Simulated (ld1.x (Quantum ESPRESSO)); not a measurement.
**Scattering properties, PAW potential for neptunium**

| Quantity | Value |
| --- | --- |
| Element | Np |
| Generator | ld1.x (Quantum ESPRESSO) 7.5 |
| Type | PAW |
| Functional | LDA (PZ) |
| Relativity | scalar-relativistic |
| Frozen core | [Xe] 4f14 5d10 |
| Valence charge | 15 |
| Reference configuration | 5f4 6s2 6p6 6d1 7s1.75 7p0.25 |
| Partial waves | 6s (bound): rcut 2.00, rcutus 2.65 bohr; 7s (bound): rcut 2.00, rcutus 2.65 bohr; 6p (bound): rcut 2.80, rcutus 3.40 bohr; 7p (bound): rcut 2.80, rcutus 3.40 bohr; 6d (bound): rcut 3.95, rcutus 4.70 bohr; 6d channel at 3.65 Ry: rcut 3.95, rcutus 4.70 bohr; 5f (bound): rcut 0.95, rcutus 1.30 bohr; 5f channel at 0.4 Ry: rcut 0.95, rcutus 1.30 bohr |
| Local potential | all-electron potential smoothed inside 2.45 bohr (lloc = -1) |
| Core correction | Bessel-smoothed model core, default radius (core density twice the valence density) |
| Augmentation charge | BESSEL, radius 1.10 bohr |

The phase is arctan(r·u′/u) with u = r·R(r), unwrapped; energies in Ry, scanned from -6 to 5 Ry. A pole is an energy at which the radial function vanishes at the test radius. The pseudo phase is shifted by a multiple of π to meet the all-electron one at the reference energy, and phase errors are pseudo minus all-electron; the curves can meet again beyond the range given. Levels narrower than the energy grid can be missing from the lists of poles.

Question: For each channel, where are the poles, and over which energies does the pseudopotential scatter like the atom?

Answer:

| channel | radius (bohr) | reference energy (Ry) | poles, all-electron | poles, pseudo | unbroken range about the reference energy with phases within 0.05 rad | phase error 1 Ry above the reference energy (rad) |
| --- | --- | --- | --- | --- | --- | --- |
| s | 5.07 | -0.35 | -3.71, -0.11, 2.06 | -3.71, -0.11, 2.06 | below 3.4 | +0.001 |
| p | 5.07 | -0.10 | -1.79, 0.49, 2.92 | -1.79, 0.47, 2.62 | -1.8 to 1.0 | -0.034 |
| d | 5.07 | -0.20 | -0.10, 1.53, 4.26 | -0.16, 0.54, 4.17 | -0.2 to -0.2 | -0.517 |
| f | 5.07 | -0.35 | -0.35, 1.17, 3.23 | -0.35, 1.17, 3.24 | below 4.5 | +0.000 |

The ghost test of this file was not conclusive. Its overlap operator is not positive definite in a basis up to 400 Ry (lowest eigenvalue p -0.33), so the file is unfit for use: the generalised eigenproblem breaks down once the basis is large enough, and its test numbers describe a broken file.

Phases in the f channel:

| E (Ry) | all-electron | pseudo |
| --- | --- | --- |
| -6.00 | 1.492 | 1.492 |
| -5.74 | 1.490 | 1.490 |
| -5.48 | 1.488 | 1.488 |
| -5.22 | 1.486 | 1.486 |
| -4.96 | 1.484 | 1.484 |
| -4.70 | 1.482 | 1.482 |
| -4.44 | 1.479 | 1.479 |
| -4.18 | 1.476 | 1.476 |
| -3.92 | 1.474 | 1.474 |
| -3.66 | 1.470 | 1.470 |
| -3.40 | 1.467 | 1.467 |
| -3.14 | 1.463 | 1.463 |
| -2.88 | 1.458 | 1.458 |
| -2.62 | 1.453 | 1.453 |
| -2.36 | 1.447 | 1.447 |
| -2.10 | 1.441 | 1.441 |
| -1.84 | 1.433 | 1.433 |
| -1.58 | 1.423 | 1.423 |
| -1.32 | 1.411 | 1.411 |
| -1.06 | 1.395 | 1.395 |
| -0.80 | 1.373 | 1.373 |
| -0.54 | 1.339 | 1.339 |
| -0.28 | -1.815 | -1.815 |
| -0.02 | -1.919 | -1.919 |
| 0.24 | -2.152 | -2.152 |
| 0.50 | -3.361 | -3.361 |
| 0.76 | -4.428 | -4.428 |
| 1.02 | -4.648 | -4.648 |
| 1.28 | -4.753 | -4.753 |
| 1.54 | -4.850 | -4.850 |
| 1.80 | -5.030 | -5.029 |
| 2.06 | -6.096 | -6.092 |
| 2.32 | -7.511 | -7.510 |
| 2.58 | -7.712 | -7.711 |
| 2.84 | -7.788 | -7.788 |
| 3.10 | -7.835 | -7.834 |
| 3.36 | -7.871 | -7.870 |
| 3.62 | -7.907 | -7.906 |
| 3.88 | -7.951 | -7.949 |
| 4.14 | -8.025 | -8.021 |
| 4.40 | -8.232 | -8.210 |
| 4.66 | -9.807 | -9.626 |
| 4.92 | -10.715 | -10.693 |

The run behind this needed 2.4 s (wall time) on one thread (processor not recorded).
